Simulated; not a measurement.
Nudged elastic band run: BClFGeH3SSe

Input:

```yaml
crystal:
  periodic: [false, false, false]
  atoms:
    - { symbol: F, position_ang: [0.598925, -2.268937, 1.289858] }
    - { symbol: Ge, position_ang: [1.48702, -1.058013, 0.369605] }
    - { symbol: Se, position_ang: [0.77628, 1.124594, 0.970624] }
    - { symbol: B, position_ang: [-0.909864, 1.283785, -0.022011] }
    - { symbol: S, position_ang: [-1.62661, -0.078567, -0.967506] }
    - { symbol: Cl, position_ang: [-1.712842, 2.860647, 0.082925] }
    - { symbol: H, position_ang: [2.965243, -1.165479, 0.815396] }
    - { symbol: H, position_ang: [1.211259, -1.363078, -1.121411] }
    - { symbol: H, position_ang: [-2.70101, 0.618647, -1.434678] }
basis:
  gaussian: { orbitals: def2-SVP }
hamiltonian:
  xc: pbe
neb:
  order_check: false
  images: 7
  f_tol: 0.05
  max_iterations: 60
  final_atoms:
    - { symbol: F, position_ang: [0.79149666, -2.28723639, 1.38468377] }
    - { symbol: Ge, position_ang: [1.61310708, -1.04930358, 0.4398807] }
    - { symbol: Se, position_ang: [0.6423454, 1.076814, 0.84030206] }
    - { symbol: B, position_ang: [-0.9973215, 0.92177815, -0.23042966] }
    - { symbol: S, position_ang: [-2.0342228, 2.40343611, -0.27188516] }
    - { symbol: Cl, position_ang: [-1.46443408, -0.55200142, -1.09705617] }
    - { symbol: H, position_ang: [3.05039723, -0.95088906, 1.00821168] }
    - { symbol: H, position_ang: [1.50421133, -1.47979074, -1.03917212] }
    - { symbol: H, position_ang: [-3.01717832, 1.87079192, -1.05173311] }
  initial_path:
    images:
      - { positions_ang: [[0.598925, -2.268937, 1.289858], [1.48702, -1.058013, 0.369605], [0.77628, 1.124594, 0.970624], [-0.909864, 1.283785, -0.022011], [-1.62661, -0.078567, -0.967506], [-1.712842, 2.860647, 0.082925], [2.965243, -1.165479, 0.815396], [1.211259, -1.363078, -1.121411], [-2.70101, 0.618647, -1.434678]] }
      - { positions_ang: [[0.42470185, -2.1932827, 1.14413691], [1.42329563, -1.02412108, 0.34299269], [0.79289984, 1.16723342, 0.97232899], [-0.85849151, 1.32240307, -0.04744541], [-1.54818548, -0.06643701, -1.02868588], [-1.72115405, 2.89902498, 0.01808742], [2.85638466, -1.2451087, 0.85220968], [1.27223993, -1.24964695, -1.15355628], [-2.55328987, 0.34353398, -1.11726612]] }
      - { positions_ang: [[0.2504787, -2.1176284, 0.99841582], [1.35957127, -0.99022916, 0.31638037], [0.80951969, 1.20987283, 0.97403399], [-0.80711902, 1.36102113, -0.07287981], [-1.46976096, -0.05430701, -1.08986577], [-1.72946609, 2.93740296, -0.04675016], [2.74752631, -1.32473841, 0.88902335], [1.33322086, -1.13621591, -1.18570155], [-2.40556975, 0.06842097, -0.79985424]] }
      - { positions_ang: [[0.07625555, -2.0419741, 0.85269473], [1.2958469, -0.95633724, 0.28976806], [0.82613953, 1.25251225, 0.97573898], [-0.75574653, 1.3996392, -0.09831422], [-1.39133645, -0.04217702, -1.15104565], [-1.73777814, 2.97578093, -0.11158773], [2.63866797, -1.40436811, 0.92583703], [1.39420178, -1.02278486, -1.21784683], [-2.25784962, -0.20669205, -0.48244235]] }
      - { positions_ang: [[-0.09796761, -1.9663198, 0.70697364], [1.23212253, -0.92244532, 0.26315575], [0.84275937, 1.29515166, 0.97744397], [-0.70437404, 1.43825726, -0.12374863], [-1.31291193, -0.03004703, -1.21222554], [-1.74609018, 3.01415891, -0.17642531], [2.52980963, -1.48399781, 0.9626507], [1.45518271, -0.90935382, -1.24999211], [-2.11012949, -0.48180506, -0.16503047]] }
      - { positions_ang: [[0.12439846, -2.04654895, 0.87640117], [1.32736867, -0.95415989, 0.30733698], [0.79265588, 1.24056725, 0.9431585], [-0.7776109, 1.30913749, -0.15041888], [-1.49323965, 0.57832376, -0.97714044], [-1.67567615, 2.12261883, -0.40658302], [2.65995653, -1.35072062, 0.97404095], [1.46743987, -1.05196305, -1.19728711], [-2.3368917, 0.10634418, -0.38670613]] }
      - { positions_ang: [[0.34676453, -2.1267781, 1.0458287], [1.42261481, -0.98587445, 0.35151822], [0.74255239, 1.18598283, 0.90887302], [-0.85084777, 1.18001771, -0.17708914], [-1.67356736, 1.18669454, -0.74205535], [-1.60526213, 1.23107875, -0.63674074], [2.79010343, -1.21744343, 0.98543119], [1.47969702, -1.19457228, -1.14458211], [-2.56365391, 0.69449343, -0.60838179]] }
      - { positions_ang: [[0.5691306, -2.20700724, 1.21525623], [1.51786094, -1.01758901, 0.39569946], [0.69244889, 1.13139841, 0.87458754], [-0.92408464, 1.05089793, -0.2037594], [-1.85389508, 1.79506533, -0.50697025], [-1.5348481, 0.33953866, -0.86689845], [2.92025033, -1.08416624, 0.99682144], [1.49195418, -1.33718151, -1.09187712], [-2.79041612, 1.28264268, -0.83005745]] }
      - { positions_ang: [[0.79149666, -2.28723639, 1.38468377], [1.61310708, -1.04930358, 0.4398807], [0.6423454, 1.076814, 0.84030206], [-0.9973215, 0.92177815, -0.23042966], [-2.0342228, 2.40343611, -0.27188516], [-1.46443408, -0.55200142, -1.09705617], [3.05039723, -0.95088906, 1.00821168], [1.50421133, -1.47979074, -1.03917212], [-3.01717832, 1.87079192, -1.05173311]] }
```

Command:

```bash
$ dft run input.yaml --threads 2 --pin off --max-ram 3072MiB --backend cpu --events-out ev --progress --plain --runs-dir out
```

Output, in part (warnings, iteration lines):

```
NEB end point (image 0): max|allowed force component| = 1.434e-2 eV/Å (the criterion of neb.relax_end_points is 1.000e-2)
NEB end point (image 8): max|allowed force component| = 9.368e-3 eV/Å (the criterion of neb.relax_end_points is 1.000e-2)
NEB iter   1: max|band force component| = 1.226e5 eV/Å  barrier→ = 13460.4254 eV  barrier← = 13460.4460 eV  Δτ_max = 0.2000 Å  (480 SCF iters)
NEB iter   2: max|band force component| = 1.049e4 eV/Å  barrier→ = 2025.2649 eV  barrier← = 2025.2855 eV  Δτ_max = 0.1606 Å  (311 SCF iters)
NEB iter   3: max|band force component| = 8.477e3 eV/Å  barrier→ = 1719.9343 eV  barrier← = 1719.9549 eV  Δτ_max = 0.1893 Å  (236 SCF iters)
NEB iter   4: max|band force component| = 3.917e3 eV/Å  barrier→ = 922.4873 eV  barrier← = 922.5079 eV  Δτ_max = 0.1856 Å  (231 SCF iters)
NEB iter   5: max|band force component| = 2.152e3 eV/Å  barrier→ = 616.6431 eV  barrier← = 616.6637 eV  Δτ_max = 0.2000 Å  (207 SCF iters)
NEB iter   6: max|band force component| = 1.475e3 eV/Å  barrier→ = 472.5266 eV  barrier← = 472.5472 eV  Δτ_max = 0.1942 Å  (208 SCF iters)
NEB iter   7: max|band force component| = 7.097e2 eV/Å  barrier→ = 267.8520 eV  barrier← = 267.8726 eV  Δτ_max = 0.1002 Å  (220 SCF iters)
NEB iter   8: max|band force component| = 5.076e2 eV/Å  barrier→ = 199.6003 eV  barrier← = 199.6209 eV  Δτ_max = 0.0993 Å  (231 SCF iters)
NEB iter   9: max|band force component| = 3.277e2 eV/Å  barrier→ = 130.3039 eV  barrier← = 130.3245 eV  Δτ_max = 0.1964 Å  (224 SCF iters)
NEB iter  10: max|band force component| = 1.471e2 eV/Å  barrier→ = 65.4319 eV  barrier← = 65.4525 eV  Δτ_max = 0.2000 Å  (225 SCF iters)
NEB iter  11: max|band force component| = 1.124e2 eV/Å  barrier→ = 50.2741 eV  barrier← = 50.2947 eV  Δτ_max = 0.2000 Å  (254 SCF iters)
NEB iter  12: max|band force component| = 6.220e1 eV/Å  barrier→ = 33.9185 eV  barrier← = 33.9391 eV  Δτ_max = 0.2000 Å  (223 SCF iters)
NEB iter  13: max|band force component| = 4.366e1 eV/Å  barrier→ = 23.1041 eV  barrier← = 23.1247 eV  Δτ_max = 0.2000 Å  (229 SCF iters)
NEB iter  14: max|band force component| = 2.304e1 eV/Å  barrier→ = 14.3474 eV  barrier← = 14.3680 eV  Δτ_max = 0.2000 Å  (237 SCF iters)
NEB iter  15: max|band force component| = 1.199e1 eV/Å  barrier→ = 10.3415 eV  barrier← = 10.3621 eV  Δτ_max = 0.2000 Å  (232 SCF iters)
NEB iter  16: max|band force component| = 6.279e0 eV/Å  barrier→ = 8.5287 eV  barrier← = 8.5493 eV  Δτ_max = 0.1963 Å  (241 SCF iters)
NEB iter  17: max|band force component| = 3.526e0 eV/Å  barrier→ = 7.7843 eV  barrier← = 7.8049 eV  Δτ_max = 0.2000 Å  (240 SCF iters)
NEB iter  18: max|band force component| = 3.095e0 eV/Å  barrier→ = 7.3623 eV  barrier← = 7.3829 eV  Δτ_max = 0.2000 Å  (246 SCF iters)
NEB iter  19: max|band force component| = 6.411e0 eV/Å  barrier→ = 7.0914 eV  barrier← = 7.1120 eV  Δτ_max = 0.0994 Å  (240 SCF iters)
NEB iter  20: max|band force component| = 2.682e0 eV/Å  barrier→ = 6.9065 eV  barrier← = 6.9271 eV  Δτ_max = 0.2000 Å  (236 SCF iters)
NEB iter  21: max|band force component| = 2.246e0 eV/Å  barrier→ = 6.4577 eV  barrier← = 6.4783 eV  Δτ_max = 0.2000 Å  (256 SCF iters)
NEB iter  22: max|band force component| = 2.248e0 eV/Å  barrier→ = 5.8337 eV  barrier← = 5.8543 eV  Δτ_max = 0.2000 Å  (263 SCF iters)
NEB iter  23: max|band force component| = 2.596e0 eV/Å  barrier→ = 5.5220 eV  barrier← = 5.5426 eV  Δτ_max = 0.1007 Å  (276 SCF iters)
NEB iter  24: max|band force component| = 1.788e0 eV/Å  barrier→ = 5.2512 eV  barrier← = 5.2718 eV  Δτ_max = 0.1003 Å  (249 SCF iters)
NEB iter  25: max|band force component| = 1.419e0 eV/Å  barrier→ = 4.9312 eV  barrier← = 4.9518 eV  Δτ_max = 0.0995 Å  (255 SCF iters)
NEB iter  26: max|band force component| = 1.384e0 eV/Å  barrier→ = 4.7426 eV  barrier← = 4.7632 eV  Δτ_max = 0.1027 Å  (242 SCF iters)
NEB iter  27: max|band force component| = 1.135e0 eV/Å  barrier→ = 4.6924 eV  barrier← = 4.7130 eV  Δτ_max = 0.2000 Å  (244 SCF iters)
NEB iter  28: max|band force component| = 8.117e-1 eV/Å  barrier→ = 4.6342 eV  barrier← = 4.6548 eV  Δτ_max = 0.1992 Å  (250 SCF iters)
NEB iter  29: max|band force component| = 6.956e-1 eV/Å  barrier→ = 4.5961 eV  barrier← = 4.6167 eV  Δτ_max = 0.1996 Å  (246 SCF iters)
NEB iter  30: max|band force component| = 8.705e-1 eV/Å  barrier→ = 4.5703 eV  barrier← = 4.5909 eV  Δτ_max = 0.1003 Å  (235 SCF iters)
NEB iter  31: max|band force component| = 1.011e0 eV/Å  barrier→ = 4.5224 eV  barrier← = 4.5430 eV  Δτ_max = 0.0500 Å  (233 SCF iters)
NEB iter  32: max|band force component| = 8.325e-1 eV/Å  barrier→ = 4.4723 eV  barrier← = 4.4929 eV  Δτ_max = 0.0500 Å  (216 SCF iters)
NEB iter  33: max|band force component| = 4.951e-1 eV/Å  barrier→ = 4.4184 eV  barrier← = 4.4390 eV  CI = image 5  Δτ_max = 0.1007 Å  (214 SCF iters)
NEB iter  34: max|band force component| = 6.917e-1 eV/Å  barrier→ = 4.4408 eV  barrier← = 4.4614 eV  CI = image 5  Δτ_max = 0.1008 Å  (243 SCF iters)
NEB iter  35: max|band force component| = 7.324e-1 eV/Å  barrier→ = 4.4504 eV  barrier← = 4.4710 eV  CI = image 5  Δτ_max = 0.1998 Å  (240 SCF iters)
NEB iter  36: max|band force component| = 8.027e-1 eV/Å  barrier→ = 4.4862 eV  barrier← = 4.5068 eV  CI = image 5  Δτ_max = 0.2000 Å  (242 SCF iters)
NEB iter  37: max|band force component| = 9.285e-1 eV/Å  barrier→ = 4.5626 eV  barrier← = 4.5832 eV  CI = image 5  Δτ_max = 0.2000 Å  (239 SCF iters)
NEB iter  38: max|band force component| = 7.342e-1 eV/Å  barrier→ = 4.6465 eV  barrier← = 4.6671 eV  CI = image 5  Δτ_max = 0.2000 Å  (243 SCF iters)
NEB iter  39: max|band force component| = 1.066e0 eV/Å  barrier→ = 4.6883 eV  barrier← = 4.7089 eV  CI = image 5  Δτ_max = 0.1008 Å  (235 SCF iters)
NEB iter  40: max|band force component| = 1.186e0 eV/Å  barrier→ = 4.6890 eV  barrier← = 4.7096 eV  CI = image 5  Δτ_max = 0.0503 Å  (216 SCF iters)
NEB iter  41: max|band force component| = 8.828e-1 eV/Å  barrier→ = 4.6944 eV  barrier← = 4.7150 eV  CI = image 5  Δτ_max = 0.0503 Å  (215 SCF iters)
NEB iter  42: max|band force component| = 5.155e-1 eV/Å  barrier→ = 4.6962 eV  barrier← = 4.7168 eV  CI = image 5  Δτ_max = 0.0502 Å  (208 SCF iters)
NEB iter  43: max|band force component| = 3.860e-1 eV/Å  barrier→ = 4.6996 eV  barrier← = 4.7202 eV  CI = image 5  Δτ_max = 0.1003 Å  (213 SCF iters)
NEB iter  44: max|band force component| = 3.919e-1 eV/Å  barrier→ = 4.7102 eV  barrier← = 4.7308 eV  CI = image 5  Δτ_max = 0.2000 Å  (226 SCF iters)
NEB iter  45: max|band force component| = 4.822e-1 eV/Å  barrier→ = 4.7549 eV  barrier← = 4.7755 eV  CI = image 5  Δτ_max = 0.1001 Å  (235 SCF iters)
NEB iter  46: max|band force component| = 4.517e-1 eV/Å  barrier→ = 4.7967 eV  barrier← = 4.8173 eV  CI = image 5  Δτ_max = 0.1006 Å  (218 SCF iters)
NEB iter  47: max|band force component| = 5.628e-1 eV/Å  barrier→ = 4.8169 eV  barrier← = 4.8375 eV  CI = image 5  Δτ_max = 0.0502 Å  (223 SCF iters)
NEB iter  48: max|band force component| = 5.911e-1 eV/Å  barrier→ = 4.8394 eV  barrier← = 4.8600 eV  CI = image 5  Δτ_max = 0.1004 Å  (208 SCF iters)
NEB iter  49: max|band force component| = 7.090e-1 eV/Å  barrier→ = 4.8983 eV  barrier← = 4.9189 eV  CI = image 5  Δτ_max = 0.2000 Å  (217 SCF iters)
NEB iter  50: max|band force component| = 9.448e-1 eV/Å  barrier→ = 5.0617 eV  barrier← = 5.0823 eV  CI = image 5  Δτ_max = 0.2000 Å  (234 SCF iters)
NEB iter  51: max|band force component| = 1.318e0 eV/Å  barrier→ = 5.2859 eV  barrier← = 5.3065 eV  CI = image 5  Δτ_max = 0.2000 Å  (225 SCF iters)
NEB iter  52: max|band force component| = 1.407e0 eV/Å  barrier→ = 5.6540 eV  barrier← = 5.6746 eV  CI = image 5  Δτ_max = 0.2000 Å  (227 SCF iters)
NEB iter  53: max|band force component| = 1.812e0 eV/Å  barrier→ = 5.7441 eV  barrier← = 5.7647 eV  CI = image 5  Δτ_max = 0.2000 Å  (231 SCF iters)
NEB iter  54: max|band force component| = 1.369e0 eV/Å  barrier→ = 5.9526 eV  barrier← = 5.9732 eV  CI = image 5  Δτ_max = 0.1989 Å  (223 SCF iters)
NEB iter  55: max|band force component| = 1.036e0 eV/Å  barrier→ = 6.1808 eV  barrier← = 6.2014 eV  CI = image 5  Δτ_max = 0.2000 Å  (227 SCF iters)
NEB iter  56: max|band force component| = 9.499e-1 eV/Å  barrier→ = 6.3518 eV  barrier← = 6.3724 eV  CI = image 5  Δτ_max = 0.1982 Å  (227 SCF iters)
NEB iter  57: max|band force component| = 1.454e0 eV/Å  barrier→ = 6.4337 eV  barrier← = 6.4543 eV  CI = image 5  Δτ_max = 0.1963 Å  (220 SCF iters)
NEB iter  58: max|band force component| = 1.581e0 eV/Å  barrier→ = 6.4925 eV  barrier← = 6.5131 eV  CI = image 5  Δτ_max = 0.2000 Å  (215 SCF iters)
NEB iter  59: max|band force component| = 8.593e-1 eV/Å  barrier→ = 6.3828 eV  barrier← = 6.4034 eV  CI = image 5  Δτ_max = 0.1933 Å  (212 SCF iters)
NEB iter  60: max|band force component| = 8.988e-1 eV/Å  barrier→ = 6.2885 eV  barrier← = 6.3091 eV  CI = image 5  Δτ_max = 0.1008 Å  (216 SCF iters)
Error: NEB band did not converge after 60 iterations: max|band force component| = 8.99e-1 eV/Å (threshold 5.0e-2); raise `neb.max_iterations` in a new run, which can start from the last band evaluated (`neb.initial_path`, with `crystal.atoms` and `neb.final_atoms` set to its first and last images), …
```

It did not converge within its limit. The band didn't meet its force threshold, so its energies are provisional: the largest band force was still 0.90 eV/Å, and over the last iterations the top moved between 6.29 and 6.49 eV. Neighbouring images lie up to 3.4 Å apart, so the band is torn or far too coarse. Inner images lie below an end point, which means an intermediate or an end that isn't the lowest structure nearby.

Final band (atoms are numbered from 1 in the order of the input):

| image | path coordinate (Å) | energy (kJ/mol) | dihedral Ge2–Se3–B4–Cl6 (°) |
| --- | --- | --- | --- |
| 0 | 0.00 | 0.0 | -176 |
| 1 | 3.36 | 14.7 | -63 |
| 2 | 6.71 | -2.5 | 3 |
| 3 | 10.07 | 408.5 | 178 |
| 4 | 13.43 | 404.0 | 168 |
| 5 | 16.78 | 606.7 | 81 |
| 6 | 18.73 | 321.0 | 71 |
| 7 | 20.71 | 21.9 | 44 |
| 8 | 22.71 | -2.0 | 3 |

The run took 15 min on 2 threads of Intel(R) Xeon(R) Platinum 8488C (Sapphire Rapids), on a shared host, peak memory 0.39 GiB.
